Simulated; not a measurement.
Consider the ligand exchange at the Si–O bond: `[AlH2][O][SiH2]Br` + `C#CO` → `C#CO[SiH2]Br` + `[OH][AlH2]`.

Calculated with an electronic-structure code (gas phase, PBE0-D4/def2-TZVP geometries, no zero-point term in ΔE). CCSD(T)/CBS is the MP2 limit (def2-TZVPP, def2-QZVPP) plus CCSD(T) − MP2 in def2-TZVPP, frozen cores. This one scheme is used for every species. Functionals use def2-TZVPP. For Br outer-core shells are correlated without core-valence functions, which leaves a few kJ/mol of doubt a bond. Scalar relativity is left out up to krypton. Each species was taken in one conformer, which may not be the lowest.

```
             level  ΔE (kJ/mol)
           ωB97X-V         32.8
    MP2/def2-TZVPP         28.7
SCS-MP2/def2-TZVPP         30.6
CCSD(T)/def2-TZVPP         31.3
```

(1) What does CCSD(T)/CBS give? (Best estimate.)

Largest T1 diagnostic among the species: 0.013.

Answers

(1) The calculation gave: +31.2 kJ/mol. The listed levels differ from it by 1.6, -2.5, -0.6, 0.1 kJ/mol.

In def2-TZVPP, CCSD(T) changes the Hartree–Fock value by −12.2 kJ/mol (the triples alone add −2.1 kJ/mol) and MP2 changes it by −14.8 kJ/mol. From PBE to PBE0 (25 % exact exchange), in def2-TZVPP and without D4, ΔE moves by +4.6 kJ/mol.

CCSD(T)/CBS has its own doubt, a few kJ/mol and more with outer-core shells, so smaller differences from it don't rank the levels.

Wall-clock times of runs on species here (5 to 8 atoms): PBE0-D4/def2-TZVPP single point (4 runs), 0.45 to 2.8 s each; CCSD(T)/def2-QZVPP single point (2 runs), 30 to 33 s each. They ran on 2 to 4 threads of various Arm Neoverse and Intel Xeon processors (where recorded). Some hosts were shared with other jobs. The program was a development build.
